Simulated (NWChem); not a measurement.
# CH8AsB; SMILES of its parts BC.[AsH3]

```xyz
11

B      0.7044    -1.1617    -0.0006
H      1.3845    -1.0865    -1.0176
H      1.3841    -1.0851     1.0166
C     -0.4850    -2.2442     0.0000
H     -0.0241    -3.2469     0.0011
H     -1.1332    -2.2031    -0.8912
H     -1.1338    -2.2015     0.8908
As    -0.0981     0.7699    -0.0021
H     -0.9780     1.2273     1.1409
H     -0.9800     1.2248    -1.1444
H      0.8844     1.9156    -0.0042
```
Atoms are numbered in this order, from 1.

Coordinates come from a PBE0/def2-SVP optimisation.

### Question
Give the principal values of the shielding tensors (ppm) of B1, C4, As8 from KT2/pcSseg-1, GIAO (NWChem), with their diamagnetic and paramagnetic parts as GIAO splits them.

### Answer
| atom | σ11 | σ22 | σ33 | isotropic | diamagnetic | paramagnetic |
|---|---|---|---|---|---|---|
| B1 | 107.3 | 135.8 | 140.4 | 127.8 | 190.5 | -62.7 |
| C4 | 182.3 | 185.1 | 187.0 | 184.8 | 251.0 | -66.2 |
| As8 | 1588.8 | 1616.1 | 1782.0 | 1662.3 | 2882.2 | -1219.9 |
